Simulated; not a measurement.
Reactions of `Cl[BH][ZnH]`.

Calculated with an electronic-structure code (gas phase, PBE0-D4/def2-TZVP geometries, no zero-point term in ΔE). CCSD(T)/CBS is the MP2 limit (def2-TZVPP, def2-QZVPP) plus CCSD(T) − MP2 in def2-TZVPP, frozen cores. This one scheme is used for every species. DFT in def2-TZVPP. For Br, Ge, Se outer-core shells are correlated without core-valence functions, which leaves a few kJ/mol of doubt a bond. Scalar relativity is left out up to krypton. One conformer a species, not always the lowest.

```json
{"reaction": "`Cl[BH][ZnH]` + `CB(F)[SiH3]` → `CB([SiH3])BCl` + `[F][ZnH]`", "CCSD(T)/CBS(def2) (kJ/mol)": "?"}
{"reaction": "`Cl[BH][ZnH]` + NH₃ → `NBCl` + `[ZnH2]`", "CCSD(T)/CBS(def2) (kJ/mol)": "-154"}
{"reaction": "`Cl[BH][ZnH]` + `C[SiH2]N` → `C[SiH2][NH][ZnH]` + `BCl`", "CCSD(T)/CBS(def2) (kJ/mol)": "-65"}
{"reaction": "`Cl[BH][ZnH]` + `F[Si](F)(F)CS` → `S[CH2][ZnH]` + `F[Si](F)(F)BCl`", "CCSD(T)/CBS(def2) (kJ/mol)": "21"}
{"reaction": "`Cl[BH][ZnH]` + `CB(C)Cl` → `C[B](C)[ZnH]` + `ClBCl`", "CCSD(T)/CBS(def2) (kJ/mol)": "?"}
{"reaction": "`Cl[BH][ZnH]` + `[OH][GeH3]` → `[ZnH][O][GeH3]` + `BCl`", "CCSD(T)/CBS(def2) (kJ/mol)": "-89"}
{"reaction": "`Cl[BH][ZnH]` + `CC[Si](F)(F)F` → `F[Si](F)(F)BCl` + `C[CH2][ZnH]`", "CCSD(T)/CBS(def2) (kJ/mol)": "45"}
{"reaction": "`Cl[BH][ZnH]` + `OCS` → `SCOBCl` + `[ZnH2]`", "CCSD(T)/CBS(def2) (kJ/mol)": "?"}
{"reaction": "`Cl[BH][ZnH]` + H₂Se → `ClB[SeH]` + `[ZnH2]`", "CCSD(T)/CBS(def2) (kJ/mol)": "-97"}
{"reaction": "`Cl[BH][ZnH]` + HBr → `[ZnH][Br]` + `BCl`", "CCSD(T)/CBS(def2) (kJ/mol)": "-184"}
```

Fill in the missing values. (An estimate is asked.)

The program gave: `Cl[BH][ZnH]` + `CB(F)[SiH3]` → `CB([SiH3])BCl` + `[F][ZnH]`: +31.4 kJ/mol; `Cl[BH][ZnH]` + `CB(C)Cl` → `C[B](C)[ZnH]` + `ClBCl`: +27.9 kJ/mol; `Cl[BH][ZnH]` + `OCS` → `SCOBCl` + `[ZnH2]`: -166.5 kJ/mol.

Largest T1 diagnostic: 0.018, for `[F][ZnH]`.

Wall times of runs on species here (2 to 12 atoms): PBE0-D4/def2-TZVPP single point (26 runs), 0.4 to 4.1 s each; MP2/def2-QZVPP single point (11 runs), 7.5 to 56 s each; PBE0-D4/def2-TZVP relaxation (26 runs), 2.2 s to 2.1 min each; PBE0-D4/def2-TZVP vibrational analysis (22 runs), 3.1 s to 2.6 min each. They ran on 2 to 4 threads of various AMD EPYC, Arm Neoverse and Intel Xeon processors (where recorded). Some hosts were shared with other jobs. The program was a development build.
